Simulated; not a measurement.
Gas-phase electronic energies from the program, PBE0-D4/def2-TZVP geometries. CBS: MP2 limit from def2 TZ/QZ plus the TZ coupled-cluster correction, frozen cores. Functionals use def2-TZVPP. B3LYP here is the variant with VWN-RPA as its local correlation; programs differ in this. def2 core potentials past Kr. For In outer-core shells are correlated without core-valence functions, which leaves a few kJ/mol of doubt a bond. One conformer a species, not always the lowest.

Reaction (redistribution): `C=[CH][InH2]` + `CN([SiH2]Cl)[SiH2]Cl` → `C=[CH][InH][Cl]` + `CN([SiH3])[SiH2]Cl`

| level | ΔE (kJ/mol) |
| --- | --- |
| B3LYP-D4 | -32.1 |
| MP2/def2-TZVPP | -30.3 |

What does CCSD(T)/CBS give? (Estimate.)

Computed: -33.6 kJ/mol. The listed levels differ from it by 1.5, 3.3 kJ/mol.

Largest T1 diagnostic among the species: 0.013.

In def2-TZVPP, CCSD(T) changes the Hartree–Fock value by +8.5 kJ/mol (the triples alone add +0.5 kJ/mol) and MP2 changes it by +8.3 kJ/mol.

CCSD(T)/CBS has its own doubt, a few kJ/mol and more with outer-core shells, so smaller differences from it don't rank the levels.

Wall times of runs on species here: PBE0-D4/def2-TZVP vibrational analysis (2 runs), 51 to 87 s each. They ran on 4 threads of AMD EPYC 9R45 or Arm Neoverse V2. Shared hosts; development build.
